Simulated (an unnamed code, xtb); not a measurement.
Final energies of WF2Cl4, multiplicity 1 in kcal/mol relative to the start "octahedral, trans Cl/Cl, Cl/Cl, F/F", each level at its own relaxed geometry (xtb for GFN2-xTB, else the unnamed code in def2-TZVP with def2 ECPs; the unnamed code runs restricted). Saddle points were followed down their imaginary modes. A few starts can't show that the lowest structure is among them.

The structure taken as zero, at PBE0/def2-TZVP with def2 ECPs:

```xyz
7

W      0.0000     0.0000     0.0000
F      0.0000     0.0000     1.8426
F      0.0000     0.0000    -1.8426
Cl     2.2827     0.0000     0.0000
Cl     0.0000     2.2827     0.0000
Cl    -2.2827     0.0000     0.0000
Cl     0.0000    -2.2827     0.0000
```
Charge 0, spin multiplicity 1.

```tsv
start	ends at PBE0 as	GFN2-xTB	PBE	PBE0
pentagonal pyramidal, Cl at the apex	same bonds, octahedral, trans Cl/Cl, Cl/F, Cl/F (C2v); against the zero: sorted bond angles differing by up to 93°	6.3	1.1	[?]
octahedral, trans Cl/Cl, Cl/Cl, F/F	same bonds, octahedral, trans Cl/Cl, Cl/Cl, F/F (D4h)	0.0	0.0	0.0
```

**Question.** Estimate the withheld PBE0 energies.

**Answer.** 
- pentagonal pyramidal, Cl at the apex, PBE0: 1.3

Spin–orbit coupling is left out, which matters for heavy atoms.
